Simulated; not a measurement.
Coupled-cluster diagnostics for In(NCMe)Cl3 (C₂H₃Cl₃InN).

Geometry of the singlet (r2SCAN-D4/def2-SVP):

| atom | x (Å) | y (Å) | z (Å) |
| --- | --- | --- | --- |
| C1 | -0.1594 | 0.0372 | 0.9056 |
| C2 | -0.4208 | 0.0948 | 2.3249 |
| Cl3 | -1.5749 | -1.0833 | -3.1767 |
| Cl4 | 2.3700 | -1.4609 | -2.4719 |
| Cl5 | 0.7450 | 2.1948 | -2.9067 |
| In6 | 0.4541 | -0.1026 | -2.5134 |
| N7 | 0.0503 | -0.0089 | -0.2312 |
| H8 | 0.4271 | 0.5705 | 2.8397 |
| H9 | -0.5587 | -0.9230 | 2.7188 |
| H10 | -1.3326 | 0.6815 | 2.5109 |

In the def2 sets In takes a core potential; there is no spin–orbit coupling. Correlated methods freeze 22 core orbitals; core or outer-core shells of In are correlated, in sets that lack core-valence functions.

Question: Estimate the CCSD(T) correlation energy, the shares of MP2 and (T), T1 and the reference's ⟨S²⟩ for: charge 0, singlet, own geometry in def2-SVP; and the rough time on 4 threads of Arm Neoverse V2 on a shared host.

Answer: 
| state | basis | correlation (eV) | MP2 share (%) | (T) share (%) | T1 | ⟨S²⟩ (pure) | wall time |
| --- | --- | --- | --- | --- | --- | --- | --- |
| charge 0, singlet, own geometry | def2-SVP | -26.671 | 91.3 | 2.9 | 0.011 | 0.00 (0.00) | 22 s |
Customary marks for T1 are 0.02 (closed shells), 0.045 (open shells) and about 0.05 (3d metals). T1 stays under 0.02 throughout.
